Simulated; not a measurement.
Reactions of `OC[SiH](O)[SiH3]`.

Computed with an electronic-structure code on PBE0-D4/def2-TZVP structures; ΔE is electronic, products minus reactants. CBS: MP2 limit from def2 TZ/QZ plus the TZ coupled-cluster correction, frozen cores. This one scheme is used for every species. No spin–orbit coupling; open shells (•) take unrestricted orbitals. For Se outer-core shells are correlated without core-valence functions, which leaves a few kJ/mol of doubt a bond. Scalar relativity is left out up to krypton. One conformer a species, not always the lowest.

(1) Order these by ΔE at CCSD(T)/CBS, lowest first. (Estimate.)
A. `OC[SiH](O)[SiH3]` + `C=NC=N` → `C=N/C=N/[SiH3]` + `OC[SiH2]O`
B. `OC[SiH](O)[SiH3]` + H₂Se → `O[SiH]([SiH3])[SeH]` + CH₃OH
C. `OC[SiH](O)[SiH3]` + `CBO` → `OC[SiH2]O` + `CB(O)[SiH3]`
D. `OC[SiH](O)[SiH3]` + `CO[SiH](O)C=O` → `O=C[SiH](O)CO` + `CO[SiH](O)[SiH3]`
E. `OC[SiH](O)[SiH3]` → `[CH2]O`• + `O[SiH][SiH3]`•
F. `OC[SiH](O)[SiH3]` → `CO[SiH](O)[SiH3]`

Largest T1 diagnostic: 0.016, for `[CH2]O`•.

Answers

(1) F (-29.9 kcal/mol), B (-21.5 kcal/mol), A (-10.4 kcal/mol), D (-0.7 kcal/mol), C (+4.4 kcal/mol), E (+81.1 kcal/mol).

Wall times of runs on species here (3 to 13 atoms): PBE0-D4/def2-TZVP relaxation (14 runs), 3.7 s to 3.4 min each; PBE0-D4/def2-TZVP vibrational analysis (9 runs), 4.5 s to 4.1 min each. They ran on 2 to 4 threads of various AMD EPYC, Arm Neoverse and Intel Xeon processors (where recorded). Some hosts were shared, so the times are rough. The program was a development build.
